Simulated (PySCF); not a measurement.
Someone meant to run B3LYP/6-31G (PySCF) on CrFO2, charge +1, singlet, geometry from GFN2-xTB (such geometries of metal compounds can be far from the true shape) (the multiplicity is a formal guess).

Input for PySCF:
```python
from pyscf import gto, scf, dft

mol = gto.M(
    atom='''
Cr    0.121426    0.189055    0.164597
O     1.300902   -0.481168   -0.580076
O    -0.535734   -0.807395    1.149547
F    -1.003952    0.641242   -0.945122
''',
    basis='6-31g',
    charge=1,
    spin=0,
    verbose=4,
)

mf = dft.RKS(mol)
mf.xc = 'b3lyp'
mf.disp = 'd3-bj'
mf.kernel()
mf.analyze()
```

It wrote (shortened):

```
number of shells = 26
number of NR pGTOs = 156
number of NR cGTOs = 54
basis = 6-31g
ecp = {}

******** <class 'pyscf.dft.rks.RKS'> ********
method = RKS
initial guess = minao
damping factor = 0
level_shift factor = 0
DIIS = <class 'pyscf.scf.diis.CDIIS'>
diis_start_cycle = 1
diis_space = 8
diis_damp = 0
SCF conv_tol = 1e-09
SCF conv_tol_grad = None
SCF max_cycles = 50
direct_scf = True
direct_scf_tol = 1e-13
XC library pyscf.dft.libxc version 7.1.2
    S. Lehtola, C. Steigemann, M. J. T. Oliveira, and M. A. L. Marques,  SoftwareX 7, 1–5 (2018)
XC functionals = b3lyp
    P. J. Stephens, F. J. Devlin, C. F. Chabalowski, and M. J. Frisch,  J. Phys. Chem. 98, 11623 (1994)
radial grids:
    Treutler-Ahlrichs [JCP 102, 346 (1995); DOI:10.1063/1.469408] (M4) radial grids

becke partition: Becke, JCP 88, 2547 (1988); DOI:10.1063/1.454033
pruning grids: <function nwchem_prune>
grids dens level: 3
symmetrized grids: False
atomic radii adjust function: <function treutler_atomic_radii_adjust>
small_rho_cutoff = 0
Set gradient conv threshold to 3.16228e-05
Initial guess from minao.
tot grids = 63336
Traceback (most recent call last):
  File "input.py", line 19, in <module>
  File "<string>", line 2, in kernel
  File "site-packages/pyscf/scf/hf.py", line 2099, in scf
  File "site-packages/pyscf/scf/hf.py", line 133, in kernel
  File "site-packages/pyscf/scf/hf.py", line 311, in energy_tot
  File "site-packages/pyscf/scf/dispersion.py", line 256, in check_disp
ValueError: Unknown dispersion version d3-bj.
```

Task: Find the mistake and give the fix.

Result: The dispersion key is misspelt. The program stops before any SCF cycle: `ValueError: Unknown dispersion version d3-bj.`. Mend: drop it, as the mended run does, or spell it d3bj.
```diff
 mf.xc = 'b3lyp'
-mf.disp = 'd3-bj'
 mf.kernel()
```
The mended run converges to -1294.24848 Eh.
